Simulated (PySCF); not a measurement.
A species of formula C4H7O2P has this rotational fingerprint, computed with CAM-B3LYP/def2-SVPD in PySCF (dipole) on a GFN2-xTB geometry, gas phase:

| Quantity | Value |
| --- | --- |
| Rotational constants | A = 5921, B = 1071, C = 917.4 MHz |
| Dipole components | \|μa\| = 1.45 D, \|μb\| = 0.22 D, \|μc\| = 0.00 D |
| Inertial defect | -6.32 u·Å² |
| κ | -0.94 |

Question: Which candidate fits, each taken in the one conformer that was computed?
A. `[CH3:1][O:2][C:3]1=[C:4]([CH3:5])[P@@H:6]1=[O:7]` with C1–O2–C3–C4 174°
B. `[CH2:1]=[CH:2][PH:3][C:4](=[O:5])[O:6][CH3:7]` with C1–C2–P3–C4 114°, C2–P3–C4–O5 -126°, P3–C4–O6–C7 177°
C. `[CH3:1][O:2]/[CH:3]=[P:4]/[C:5]([CH3:6])=[O:7]` with C1–O2–C3–P4 180°, C3–P4–C5–C6 180°

Answer: C. It is CO/C=P/C(C)=O, a near-prolate asymmetric top, point group Cs. The candidates at the same level (rigid rotor, commonest isotopes):

| SMILES | A (MHz) | B (MHz) | C (MHz) | μa (D) | μb (D) | μc (D) | Δ (u·Å²) | point group | rotor |
| --- | --- | --- | --- | --- | --- | --- | --- | --- | --- |
| COC1=C(C)[P@@H]1=O | 2536 | 1915 | 1171 | 2.20 | 2.39 | 2.10 | -31.80 | C1 | asymmetric top |
| CO/C=P/C(C)=O | 5921 | 1071 | 917.4 | 1.45 | 0.22 | 0.00 | -6.32 | Cs | near-prolate asymmetric top |
| C=CPC(=O)OC | 3786 | 1366 | 1185 | 0.13 | 2.30 | 0.26 | -77.05 | C1 | asymmetric top |

`C=CPC(=O)OC` has A 36 % too low; `COC1=C(C)[P@@H]1=O` has B 79 % too high. In the right answer the mirror of this Cs structure is the ab plane, so μc vanishes by symmetry. No structure here is proved a minimum.

Timing: 3 timed runs behind this (TDDFT CAM-B3LYP/def2-SVPD; inputs of 14 atoms) needed 48 s to 1.8 min of wall time each, on one thread (processor not recorded).
